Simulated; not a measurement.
The gradient vanishes at this geometry of [MoH2F3]+ (point group C2v).

```xyz
6

Mo     0.1368     0.0000     0.0000
H     -0.6587     0.0000     1.4688
H     -0.6587     0.0000    -1.4688
F      1.9223     0.0000     0.0000
F     -0.3709     1.7195     0.0000
F     -0.3709    -1.7195     0.0000
```
Charge +1, spin multiplicity 1.

Question: A frequency calculation with PBE-D3(BJ)/def2-TZVP with def2 ECPs, restricted follows. What does it show?

Answer: Minimum. Modes (cm⁻¹): 185, 185, 193, 575, 731, 738, 790, 838, 861, 1073, 1967, 1972. The finite-difference Hessian keeps the D3 coordination weights fixed. Another start of this set ends 4.25 kcal/mol lower at this level (five-coordinate with largest angles of 124° and 124°; that end against this one: sorted bond angles differing by up to 70°; Cs).
